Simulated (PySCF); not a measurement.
A series of related molecules.

All values: PBE0/pcSseg-1 (PySCF) at GFN2-xTB geometries, gas phase, one conformer each.

(1) Rank by dipole moment, lowest first.
A. `[O:1]=[CH:2][C:3]1=[CH:4][S:5](=[O:6])(=[O:7])[CH2:8][CH2:9]1` with O1–C2–C3–C4 179°, C3–C4–S5–O6 128°, C4–S5–C8–C9 -21°, S5–C8–C9–C3 23°, C2–C3–C9–C8 164°
B. `[O:1]=[S:2]1(=[O:3])[CH:4]=[C:5]([CH2:6][F:7])[CH2:8][CH2:9]1` with C4–C5–C6–F7 1°, O1–S2–C4–C5 127°, C4–C5–C8–C9 -16°, C5–C8–C9–S2 23°, O1–S2–C9–C8 -136°
C. `[O:1]=[S:2]1(=[O:3])[CH:4]=[C:5]([F:6])[CH2:7][CH2:8]1` with O1–S2–C4–C5 100°, C4–C5–C7–C8 15°, C5–C7–C8–S2 -23°, O1–S2–C8–C7 -91°
D. `[O:1]=[S:2]1(=[O:3])[CH:4]=[C:5]([N:6]([SiH3:7])[SiH3:8])[CH2:9][CH2:10]1` with O1–S2–C4–C5 -95°, C4–C5–C9–C10 -22°, C5–C9–C10–S2 32°, O1–S2–C10–C9 85°

Answers

(1) A (2.34 D), C (4.34 D), B (6.03 D), D (6.58 D).

All values together:

```
                         SMILES       formula  μ (D)  HOMO (eV)  LUMO (eV)  lowest IAO charge (e)  highest IAO charge (e)  lowest Hirshfeld charge (e)  highest Hirshfeld charge (e)
              O=S1(=O)C=C(F)CC1      C4H5FO2S   4.34      -8.15      -0.73             -0.880 (O)              +2.003 (S)                   -0.324 (O)                    +0.516 (S)
O=S1(=O)C=C(N([SiH3])[SiH3])CC1  C4H11NO2SSi2   6.58      -6.98      -0.50             -0.893 (O)              +2.002 (S)                   -0.337 (O)                    +0.504 (S)
             O=S1(=O)C=C(CF)CC1      C5H7FO2S   6.03      -8.07      -0.90             -0.884 (O)              +1.995 (S)                   -0.328 (O)                    +0.512 (S)
            O=CC1=CS(=O)(=O)CC1       C5H6O3S   2.34      -8.28      -2.76             -0.874 (O)              +1.993 (S)                   -0.318 (O)                    +0.516 (S)
```

Conformers: `[O:1]=[S:2]1(=[O:3])[CH:4]=[C:5]([F:6])[CH2:7][CH2:8]1` with O1–S2–C4–C5 100°, C4–C5–C7–C8 15°, C5–C7–C8–S2 -23°, O1–S2–C8–C7 -91°; `[O:1]=[S:2]1(=[O:3])[CH:4]=[C:5]([N:6]([SiH3:7])[SiH3:8])[CH2:9][CH2:10]1` with O1–S2–C4–C5 -95°, C4–C5–C9–C10 -22°, C5–C9–C10–S2 32°, O1–S2–C10–C9 85°; `[O:1]=[S:2]1(=[O:3])[CH:4]=[C:5]([CH2:6][F:7])[CH2:8][CH2:9]1` with C4–C5–C6–F7 1°, O1–S2–C4–C5 127°, C4–C5–C8–C9 -16°, C5–C8–C9–S2 23°, O1–S2–C9–C8 -136°; `[O:1]=[CH:2][C:3]1=[CH:4][S:5](=[O:6])(=[O:7])[CH2:8][CH2:9]1` with O1–C2–C3–C4 179°, C3–C4–S5–O6 128°, C4–S5–C8–C9 -21°, S5–C8–C9–C3 23°, C2–C3–C9–C8 164°.

Cost: 4 timed runs behind this (PBE0/pcSseg-1 NMR shielding; inputs of 13 to 21 atoms) took 55 s to 1.9 min of wall time each, on one thread of Intel Xeon at 2.5 GHz (where recorded). Some hosts were shared with other jobs.
